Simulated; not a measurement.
Trial structure: C2H8F2Si2 (intended: SMILES CC[SiH2][SiH](F)F), torsions set: C1-C2-Si3-Si4 = 120 deg, C2-Si3-Si4-F5 = 0 deg, H7-C1-C2-Si3 = 180 deg.

```xyz
14

C     -1.6789    -0.7096    -1.0532
C     -0.2478    -0.1928    -1.1081
Si     0.1007     0.9614     0.3251
Si     1.7738     0.1314     1.5478
F      2.2958    -1.3212     0.8693
F      1.2368    -0.1429     3.1224
H     -1.8762    -1.3930    -1.9067
H     -1.8589    -1.2493    -0.0989
H     -2.3839     0.1459    -1.1145
H      0.4594    -1.0475    -1.0615
H     -0.0858     0.3563    -2.0595
H      0.4808     2.2849    -0.1903
H     -1.1024     1.0840     1.1614
H      2.8864     1.0924     1.5669
```
Charge 0, spin multiplicity 1.

Task: What does the optimisation end at, by PBE0/def2-TZVP, restricted?

Result: After 31 energy evaluations the energy has fallen by 13.1 kcal/mol and the intended bonds are there. The end point (C1): minimum. The set torsions now read 64, 59, 179°.

Final geometry:
```xyz
14

C     -1.5259    -0.9046    -0.6933
C     -0.4574     0.0057    -1.2930
Si     0.3449     1.1704    -0.0515
Si     1.5352     0.0236     1.6137
F      2.6738    -0.8702     0.9377
F      0.5718    -0.9902     2.3866
H     -1.9682    -1.5492    -1.4567
H     -1.1158    -1.5512     0.0863
H     -2.3358    -0.3260    -0.2421
H      0.3350    -0.5864    -1.7624
H     -0.8843     0.6249    -2.0895
H      1.3114     2.0896    -0.7175
H     -0.6817     2.0053     0.6361
H      2.1969     0.8585     2.6456
```

On the way the run lingered on a plateau 2.19 kcal/mol above its end. Bonds are judged by distance (1.2 times the sum of covalent radii, 1.32 for bridging hydrogen, 1.5 where pieces are held stiffly; atoms across a flat four-ring of two O, N, S or halogen bridges, and doubly bridged s-block atoms, are not joined).

The first relaxation and Hessian took very roughly 28 core-minutes.
